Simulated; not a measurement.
Results of a calculation; reference values are marked as such.
Q: Valence configurations of neutral californium (all share [Rn]). Level of theory: scalar-relativistic Kohn-Sham, BLYP, spin-polarised, spherical densities, point nucleus; open shells are filled with parallel spins first (spin-orbit coupling, left out, can overturn this in heavy ions) (a radial shooting solver on a logarithmic mesh with Libxc functionals). Order these by energy: 5f8 6d2 7s2; 5f10 7s2; 5f9.5 7s2 7p0.5; 5f10 6d1 7s1; 5f10.5 7s1.5; 5f9 6d1 7s2; 5f10 7s1 7p1; 5f9 7s2 7p1; 5f10 7p2.

A: From the lowest, in eV above it: 5f10 7s2 0.000; 5f10.5 7s1.5 0.954; 5f9.5 7s2 7p0.5 1.552; 5f10 6d1 7s1 2.721; 5f10 7s1 7p1 2.901; 5f9 6d1 7s2 3.085; 5f9 7s2 7p1 4.430; 5f10 7p2 6.632; 5f8 6d2 7s2 8.608. NIST lists [Rn] 5f10 7s2 as the ground configuration; this level of theory agrees among the configurations tried. The energies are those of spherical high-spin densities, not of single terms. No valid solution was reached for [Rn] 5f11 7s1.

Cost: 10 timed runs behind this (1 unconverged or failed) lasted 0.43 to 2 s of wall time each (median 0.45 s), on one thread (processor not recorded).
